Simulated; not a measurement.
Reaction (ligand exchange at the Si–C bond): `C[SiH2]C=C(F)F` + `S[SiH](Cl)Cl` → `C[SiH2]S[SiH](Cl)Cl` + `C=C(F)F`

Gas-phase electronic energies from the program, PBE0-D4/def2-TZVP geometries. CCSD(T)/CBS adds triple-zeta CCSD(T) − MP2 to the extrapolated MP2 energy (def2 sets, frozen cores). DFT in def2-TZVPP. One conformer a species, not always the lowest.

```json
{"level": "PBE-D4", "ΔE (eV)": "-0.66"}
{"level": "MP2/def2-QZVPP", "ΔE (eV)": "-0.69"}
```

**Question.** What does CCSD(T)/CBS give? (Best estimate.)

**Answer.** The program gave: -0.65 eV. The listed levels differ from it by -0.01, -0.04 eV.

Largest T1 diagnostic among the species: 0.012.

The D4 term adds −0.13 eV with B3LYP and −0.08 eV with PBE0; it sums over pairs of atoms, weighted by their polarisabilities, and B3LYP, whose exchange is more repulsive, gets the larger term. In def2-TZVPP, CCSD(T) changes the Hartree–Fock value by −0.06 eV (the triples alone add −0.02 eV) and MP2 changes it by −0.11 eV.

B3LYP here is the variant with VWN-RPA as its local correlation; programs differ in this.

CCSD(T)/CBS has its own doubt, a few kJ/mol and more with outer-core shells, so smaller differences from it don't rank the levels.

Wall-clock times of runs on species here: PBE0-D4/def2-TZVP vibrational analysis (2 runs), 68 to 80 s each. They ran on 2 threads (processor not recorded). Development build of the program.
